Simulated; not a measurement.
Q: The mean radii <r> (bohr) of the occupied orbitals of an atom or ion are listed with their occupations. Calculated with a radial shooting solver on a logarithmic mesh with Libxc functionals: scalar-relativistic Kohn-Sham, r2SCAN, spin-polarised, spherical densities, finite nucleus; meta-GGA in the generalised Kohn-Sham scheme; Fermi nuclear charge, rms radius of each element as measured or else 0.836 A^(1/3) + 0.57 fm.

orbital  occ.      <r>
1s          2  0.01142
2s          2  0.04789
2p          6  0.04633
3s          2   0.1240
3p          6   0.1311
3d         10   0.1202
4s          2   0.2657
4p          6   0.2913
4d         10   0.3010
4f         14   0.2898
5s          2   0.5373
5p          6   0.6115
5d         10   0.7026
6s          2    1.176
6p          6    1.499
5f         14   0.9862
7s          2    3.208

Name the element and its charge. Open shells, if any, are filled with parallel spins first.

A: Z = 103, lawrencium, charge +1: Lr+ in [Rn] 5f14 7s2. The 1s radius gives Z: for a bare nucleus <r> = (2 gamma + 1)/(2Z) with gamma = sqrt(1 - (Z/c)^2), 0.01126 bohr for Z = 103, and screening makes it slightly larger (0.01142 here). The occupations add up to 102, and the charge is Z minus that.

Timing: the run behind this took 0.44 s (wall time) on one thread (processor not recorded).
